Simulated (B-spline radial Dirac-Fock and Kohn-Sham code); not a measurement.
## Photoemission from Mt at Cr Kα (5414.7 eV), detector at θ = 90°, φ = 0°

System: the Mt atom, configuration [Rn] 5f14 6d7 7s2 (predicted ground configuration). The computed values come from a B-spline atomic structure program: Dirac-Hartree-Slater photoionisation with a Latter tail; cross sections with all multipoles, angular parameters from the dipole term and its interference with E2. Thresholds are orbital energies of the model. For linearly polarised light dσ/dΩ = σ/(4π) [1 + β P₂(cos θ) + (δ + γ cos²θ) sin θ cos φ], with θ from the polarisation vector and φ the angle between the beam and the projection of the electron momentum on the plane normal to the polarisation. The dipole factor is 1 + βP₂ and the non-dipole term is the rest of the bracket. Open shells are filled statistically over j.

The run's input, task.json:

```json
{"items": [{
  "Z": 109,
  "q": 0,
  "cfg": [[1, 0, 2], [2, 0, 2], [2, 1, 6], [3, 0, 2], [3, 1, 6], [3, 2, 10], [4, 0, 2], [4, 1, 6], [4, 2, 10], [4, 3, 14], [5, 0, 2], [5, 1, 6], [5, 2, 10], [5, 3, 14], [6, 0, 2], [6, 1, 6], [6, 2, 7], [7, 0, 2]],
  "A": 277,
  "rrms": 6.0196,
  "do": "xps",
  "hv": [60, 75.4, 80, 80.8, 122.0, 138.0, 265.0, 281.0, 400, 908.0, 1070.0, 1470.0, 2060.0, 2150.0, 2380.0, 2440.0, 2740.0, 2820.0, 2920.0, 3620.0, 4000, 4560.0, 5414.7, 6000, 6010.0, 8047.8, 9251.7, 9470.0, 11300.0, 13400.0]
}]}
```

Command: `python xray2_run.py task.json out`

```
subshell  threshold (eV)  σ (kb)     β      γ       δ  dipole factor  non-dipole term  dσ/dΩ (kb/sr)
      4s          2698.6    5.82  1.23   1.23   0.002          0.386           +0.002          0.179
   4p1/2          2476.1    5.69  1.43   0.84  -0.031          0.285           -0.031          0.115
   4p3/2          1836.9    20.4  1.37   0.13  -0.006          0.316           -0.006          0.504
   4d3/2          1484.9    24.5  1.23  -0.05   0.041          0.387           +0.041          0.835
   4d5/2          1378.0    32.9  1.37   0.04   0.033          0.313           +0.033          0.908
   4f5/2           913.9    16.0  1.09   0.67   0.168          0.455           +0.168          0.794
   4f7/2           882.6    19.3  1.06   0.73   0.170          0.471           +0.170          0.987
      5s           682.0    1.77  1.31   0.89  -0.007          0.344           -0.007         0.0475
   5p1/2           583.2    1.96  1.63   0.41  -0.038          0.186           -0.038         0.0232
   5p3/2           403.6    5.89  1.50   0.03  -0.006          0.250           -0.006          0.114
   5d3/2           258.0    5.77  1.36   0.04   0.046          0.322           +0.046          0.169
   5d5/2           231.9    7.61  1.44   0.16   0.035          0.281           +0.035          0.191
   5f5/2           61.68    2.68  1.12   0.75   0.158          0.442           +0.158          0.128
   5f7/2           56.46    3.20  1.07   0.80   0.160          0.464           +0.160          0.159
      6s           118.2   0.433  1.34   0.80  -0.008          0.332           -0.008         0.0111
   6p1/2           83.85   0.429  1.66   0.33  -0.036          0.169           -0.036        0.00455
   6p3/2           48.62    1.08  1.53   0.01  -0.005          0.237           -0.005         0.0199
   6d3/2           10.58   0.409  1.38   0.06   0.047          0.311           +0.047         0.0116
   6d5/2            8.06   0.484  1.45   0.18   0.035          0.276           +0.035         0.0120
      7s           10.31  0.0500  1.34   0.79  -0.009          0.329           -0.009        0.00127
```
